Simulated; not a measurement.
Reactions of `CB(S)S`.

Gas-phase electronic energies from the program, PBE0-D4/def2-TZVP geometries. CBS: MP2 limit from def2 TZ/QZ plus the TZ coupled-cluster correction, frozen cores. Small cases extrapolate CCSD(T) itself. DFT in def2-TZVPP. No spin–orbit coupling; open shells (•) take unrestricted orbitals. For Br, Ge outer-core shells are correlated without core-valence functions, which leaves a few kJ/mol of doubt a bond. Scalar relativity is left out up to krypton. Each species was taken in one conformer, which may not be the lowest.

| reaction | CCSD(T)/CBS(def2) (kcal/mol) |
| --- | --- |
| `CB(S)S` + `C[CH](C)[AlH][OH]` → `CB(O)S` + `C[CH](C)[AlH][SH]` | -7.0 |
| `CB(S)S` + `OBO` → `CB(O)O` + `SBS` | 2.4 |
| `CB(S)S` → `S[B]S`• + `[CH3]`• | 107.4 |
| `CB(S)S` + `CC1C=CC=C1` → `CC1(C)C=CC=C1` + `SBS` | ? |
| `CB(S)S` + HBr → `CB(S)Br` + H₂S | -2.0 |
| `CB(S)S` + H₂ → `SBS` + CH₄ | -5.4 |
| `CB(S)S` + `[F][GeH]([Cl])[O][SiH3]` → `[SiH3]OB(S)S` + `[CH3][GeH]([F])[Cl]` | -12.4 |
| `CB(S)S` + H–F → `FB(S)S` + CH₄ | ? |
| `CB(S)S` → `[CH2]` (triplet) + `SBS` | ? |
| `CB(S)S` + `[F][Al]([Cl])[GeH3]` → `SB(S)Cl` + `[CH3][Al]([F])[GeH3]` | 23.1 |

**Question.** Fill in the missing values. (An estimate is asked.)

**Answer.** The program gave: `CB(S)S` + `CC1C=CC=C1` → `CC1(C)C=CC=C1` + `SBS`: +9.2 kcal/mol; `CB(S)S` + H–F → `FB(S)S` + CH₄: -26.5 kcal/mol; `CB(S)S` → `[CH2]` (triplet) + `SBS`: +114.8 kcal/mol.

Largest T1 diagnostic: 0.017, for `S[B]S`•.

Extrapolated directly: `CB(S)S` → `S[B]S`• + `[CH3]`•.

Wall times of runs on species here (2 to 17 atoms): PBE0-D4/def2-TZVPP single point (25 runs), 0.05 to 9.5 s each on 2 to 4 threads, plus one NVIDIA H100 GPU for one of the runs; PBE0-D4/def2-TZVP vibrational analysis (21 runs), 0.15 s to 8.7 min each on 2 to 4 threads, plus one NVIDIA H100 GPU for 2 of the runs. They ran on various AMD EPYC and Arm Neoverse processors (where recorded). Some hosts and some GPUs were shared with other jobs. The program was a development build.
